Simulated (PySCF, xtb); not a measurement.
C4H10O, SMILES CC(C)(C)O.

xtb with GFN2-xTB at its own geometry gives an orbital gap of 12.18 eV and a dipole moment of 1.83 D.

Geometry: B3LYP-D3(BJ)/def2-SVP. One conformer was computed; it need not be the lowest.

Problem. What does r2SCAN/def2-TZVP in PySCF give? (An estimate is asked for; the answer gives what the named calculation found.)

Solution. gap 7.13 eV (levels -6.44 and 0.69 eV), dipole 1.51 D.
